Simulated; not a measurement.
Someone proposes this structure and relaxes it. S4Si2, start arrangement: linear chain, atoms in the order S-Si-S-S-Si-S.

```xyz
6

S      0.0000     0.0000    -5.4114
Si     0.0000     0.0000    -3.2468
S      0.0000     0.0000    -1.0823
S      0.0000     0.0000     1.0823
Si     0.0000     0.0000     3.2468
S      0.0000     0.0000     5.4114
```
Charge 0, spin multiplicity 1.

Problem. Describe the outcome of relaxing it with PBE0-D3(BJ)/def2-TZVP, restricted.

Solution. After 9 energy evaluations the energy has fallen by 80.1 kcal/mol and it ends as a complex of S2Si + S2Si (closest contact S3···S4 3.7 Å). Against the start: No longer counted as bonds: S3–S4 (2.16 → 3.72 Å). The end point (D∞h): not proven a minimum (small imaginary modes left: 12i, 12i cm⁻¹).

Final geometry:
```xyz
6

S      0.0000     0.0000    -5.6950
Si     0.0000     0.0000    -3.7771
S      0.0000     0.0000    -1.8591
S      0.0000     0.0000     1.8591
Si     0.0000     0.0000     3.7771
S      0.0000     0.0000     5.6950
```

Another start of this set ends 28.5 kcal/mol lower at this level (S=[Si]1S[Si]2=[S][S]12; C1). The multiplicity was held at 1; other spin states were not compared, and one may lie lower. Distances between the pieces and their soft modes are only loosely converged. Bonds are judged by distance (1.2 times the sum of covalent radii, 1.32 for bridging hydrogen, 1.5 where pieces are held stiffly; atoms across a flat four-ring of two O, N, S or halogen bridges, and doubly bridged s-block atoms, are not joined).
